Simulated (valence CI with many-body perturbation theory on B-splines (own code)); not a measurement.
# Bk XXXIV: calculated level list

Calculated by configuration interaction combined with many-body perturbation theory (CI+MBPT): four valence electrons over a frozen Dirac-Fock core [Kr] 4d10 4f14, a basis of 11 s, 11 p, 10 d, 8 f, 5 g, 2 h functions for each j, with the one-electron correlation potential Σ1 (screened to all orders), the two-electron term Σ2, the three-electron term Σ3, Breit, model QED; selected single and double excitations, second order for the rest, scaled by the run's own slope (own B-spline code, finite nucleus).

No measured spectrum was set against this ion. As an estimate, large intervals hold to a few tenths of a per cent, small ones and those within an open d or f shell to about a per cent. The list stops below the first excitations out of the core.

Levels 1 to 7 of 7, with energies above the lowest level, (5s^2 5p1/2^2) J=0. "Leading %" is the weight of the configuration and term that name the level; weights of strongly mixed levels are sums over their largest components and can fall short, so below about 35 % the name and the second component can differ from the true leading terms, or belong to a minority configuration. In the jj column 3d3/2^4 stands for four electrons in 3d with j = 3/2. Lifetimes count E1, E2, E3, M1 and M2 decay at the calculated energies, and are blank where another channel may lead or the interval is too uncertain; long ones can be off by a factor of two.

```csv
No.,Configuration,Term,J,E (cm⁻¹),Leading %,Lifetime,Second component,Leading jj
1,5s²5p²,³P,0,0,69,,31 % 5s²5p² ¹S,5s^2 5p1/2^2 (100 %)
2,5s²5p²,³P,1,784260,100,179 ns,,5s^2 5p1/2 5p3/2 (100 %)
3,5s²5p²,¹D,2,807260,64,1.20 μs,35 % 5s²5p² ³P,5s^2 5p1/2 5p3/2 (100 %)
4,5s5p³,³P°,2,1405500,47,41.0 ps,28 % 5s5p³ ⁵S°,5s 5p1/2^2 5p3/2 (98 %)
5,5s5p³,³D°,1,1481600,33,1.80 ps,28 % 5s5p³ ¹P°,5s 5p1/2^2 5p3/2 (96 %)
6,5s²5p²,³P,2,1609900,64,67.3 ns,35 % 5s²5p² ¹D,5s^2 5p3/2^2 (99 %)
7,5s²5p²,¹S,0,1660000,68,59.6 ns,31 % 5s²5p² ³P,5s^2 5p3/2^2 (99 %)
```

The ionisation energy to 5s²5p ²P°1/2 of the next ion comes out as 1199.6 eV (NIST: 1200 ± 60 eV (theoretical)). All 7 levels together are meant to be complete up to 1732300 cm⁻¹.

Run time: the calculation behind this took 66 s on one thread of Intel Xeon 6975P-C (Granite Rapids). The host was shared with other jobs, which can slow a run.
